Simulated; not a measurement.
Ra III, configuration [Rn].

Method: scalar-relativistic Kohn-Sham, PBE, spin-polarised, spherical densities, finite nucleus; Fermi nuclear charge, rms radius 5.7211 fm; computed with a radial shooting solver on a logarithmic mesh with Libxc functionals.

Energy parts (Ry):
part                        energy
total                  -49924.7525
kinetic                 57654.2694
electron-nucleus      -125430.9434
Hartree                 18723.5806
exchange-correlation     -871.6592

Orbitals (lengths in bohr, moments of r in powers of bohr; <r^-3> diverges for s and p1/2):
| orbital | occ. | eigenvalue (Ry) | <r^2> | <r^4> | <r> | <r^-3> |
|---|---|---|---|---|---|---|
| 1s | 2 | -7653.604 | 0.0002963 | 2.475e-07 | 0.01457 | - |
| 2s | 2 | -1407.482 | 0.004453 | 0.00003462 | 0.06121 | - |
| 2p | 6 | -1186.738 | 0.003896 | 0.00003024 | 0.05640 | 39410 |
| 3s | 2 | -349.8423 | 0.02853 | 0.001227 | 0.1579 | - |
| 3p | 6 | -287.7908 | 0.03012 | 0.001420 | 0.1611 | 9394 |
| 3d | 10 | -230.0774 | 0.02502 | 0.001092 | 0.1463 | 1084 |
| 4s | 2 | -86.51704 | 0.1334 | 0.02552 | 0.3439 | - |
| 4p | 6 | -66.20255 | 0.1543 | 0.03484 | 0.3687 | 2407 |
| 4d | 10 | -44.45328 | 0.1700 | 0.04480 | 0.3842 | 250.5 |
| 4f | 14 | -20.94709 | 0.1772 | 0.05758 | 0.3877 | 54.33 |
| 5s | 2 | -18.71237 | 0.5986 | 0.5054 | 0.7318 | - |
| 5p | 6 | -12.64620 | 0.7650 | 0.8437 | 0.8254 | 526.5 |
| 5d | 10 | -5.99823 | 1.129 | 1.971 | 0.9953 | 42.33 |
| 6s | 2 | -3.46860 | 3.115 | 14.00 | 1.670 | - |
| 6p | 6 | -2.10674 | 4.766 | 33.79 | 2.060 | 76.80 |

The highest occupied level is 6p at -28.664 eV. Summed over all electrons, <r^2> = 57.79 bohr^2, which gives a Langevin (diamagnetic) susceptibility term of -45.8 x 10^-6 cm^3/mol. The density falls to 0.001 e/bohr^3 at r = 3.92 bohr. The electron density at the nucleus is 4.848e+06 e/bohr^3 (large components only).

The run behind this took 0.26 s on one thread (processor not recorded).
